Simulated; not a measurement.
Minus the highest occupied eigenvalue as an estimate of the ionisation energy, Ta20+ to Ta39+. The LB94 potential has the -1/r tail that LDA and GGA lack but no energy functional. All-electron calculation, scalar-relativistic Kohn-Sham, LB94 model potential, spin-polarised, spherical densities, finite nucleus; open shells are filled with parallel spins first (spin-orbit coupling, left out, can overturn this in heavy ions); Fermi nuclear charge, rms radius 5.3507 fm. Program: a radial shooting solver on a logarithmic mesh with Libxc functionals.

species      configuration     HOMO  -e(HOMO) (eV)  <r> (bohr)  IE, NIST (eV)    kind
Ta20+        [Kr] 4d10 4f7    4f up         545.20       0.500            570  theory
Ta21+        [Kr] 4d10 4f6    4f up         588.16       0.491            610  theory
Ta22+        [Kr] 4d10 4f5    4f up         632.28       0.482            660  theory
Ta23+        [Kr] 4d10 4f4    4f up         677.54       0.474            700  theory
Ta24+        [Kr] 4d10 4f3    4f up         723.91       0.466            750  theory
Ta25+        [Kr] 4d10 4f2    4f up         771.37       0.458            790  theory
Ta26+        [Kr] 4d10 4f1    4f up         819.90       0.451            832  theory
Ta27+            [Kr] 4d10       4d         1068.6       0.461           1064  theory
Ta28+             [Kr] 4d9  4d down         1116.9       0.457           1110  theory
Ta29+             [Kr] 4d8  4d down         1166.0       0.453           1160  theory
Ta30+             [Kr] 4d7  4d down         1215.6       0.449           1211  theory
Ta31+             [Kr] 4d6  4d down         1265.9       0.445           1262  theory
Ta32+             [Kr] 4d5    4d up         1323.8       0.442           1313  theory
Ta33+             [Kr] 4d4    4d up         1375.5       0.438           1382  theory
Ta34+             [Kr] 4d3    4d up         1427.7       0.434           1434  theory
Ta35+             [Kr] 4d2    4d up         1480.6       0.431           1490  theory
Ta36+             [Kr] 4d1    4d up         1534.1       0.427           1542  theory
Ta37+                 [Kr]       4p         1776.5       0.425           1748  theory
Ta38+    [Ar] 3d10 4s2 4p5  4p down         1830.9       0.422           1799  theory
Ta39+    [Ar] 3d10 4s2 4p4  4p down         1885.8       0.419           1857  theory

Reference values: NIST Atomic Spectra Database (exp. = measured, semi-emp. = semi-empirical, theory = theoretical value adopted there). Open shells are spherical and high-spin; term and fine-structure splittings are not resolved. Spin-orbit splitting is averaged out at the scalar-relativistic level.

Run times: 20 timed runs behind this needed 0.13 to 0.2 s of wall time each (median 0.16 s), on one thread (processor not recorded).
